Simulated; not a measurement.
benzotrithiophene, `c1cc2c(s1)c1ccsc1c1ccsc21`, relaxed as a singlet with RKS PBE-D4/def2-SVP, starting from the GFN2-xTB geometry. Force threshold 0.03 eV/Å.

Start:

Cartesian coordinates in Å:
```
C -1.239 -3.267 0.083
C -1.888 -2.095 0.247
C -1.019 -0.972 0.143
C 0.306 -1.352 -0.107
S 0.457 -3.077 -0.206
C 1.334 -0.405 -0.253
C 2.719 -0.597 -0.517
C 3.397 0.568 -0.596
S 2.398 1.960 -0.353
C 1.004 0.952 -0.136
C -0.312 1.376 0.119
C -0.831 2.692 0.271
C -2.160 2.699 0.508
S -2.856 1.116 0.558
C -1.307 0.399 0.254
H -1.645 -4.259 0.111
H -2.942 -2.003 0.435
H 3.162 -1.569 -0.638
H 4.442 0.714 -0.787
H -0.219 3.574 0.204
H -2.801 3.546 0.660
```

| step | energy (eV) | largest force component (eV/Å) | SCF passes |
| --- | --- | --- | --- |
| 1 | -45000.5421 | 0.918 | 24 |
| 2 | -45000.7193 | 0.229 | 22 |
| 3 | -45000.7356 | 0.050 | 23 |
| 4 | -45000.7362 | 0.017 | 23 |

Force components are those of the run's own axes.

End:

```xyz
21

C    -1.2513   -3.3136    0.0826
C    -1.9116   -2.1206    0.2537
C    -1.0381   -0.9845    0.1452
C     0.3038   -1.3674   -0.1140
S     0.4526   -3.1047   -0.2163
C     1.3520   -0.4140   -0.2624
C     2.7519   -0.6064   -0.5243
C     3.4437    0.5788   -0.5986
S     2.4250    1.9710   -0.3538
C     1.0166    0.9599   -0.1422
C    -0.3138    1.3985    0.1176
C    -0.8403    2.7270    0.2707
C    -2.1925    2.7348    0.5158
S    -2.8776    1.1337    0.5699
C    -1.3203    0.4075    0.2566
H    -1.6710   -4.3263    0.1144
H    -2.9895   -2.0494    0.4515
H     3.2229   -1.5902   -0.6520
H     4.5146    0.7228   -0.7866
H    -0.2334    3.6395    0.2007
H    -2.8436    3.6035    0.6716
```

By distances, no bond broke or formed. The bond that changes most is C13–H21, from 1.07 to 1.10 Å (atoms count from 1).

No frequencies were taken in this run, so the end may be a saddle point.

Hardware: 4 threads of Arm Neoverse V1 on a shared host. Wall time 21 s.
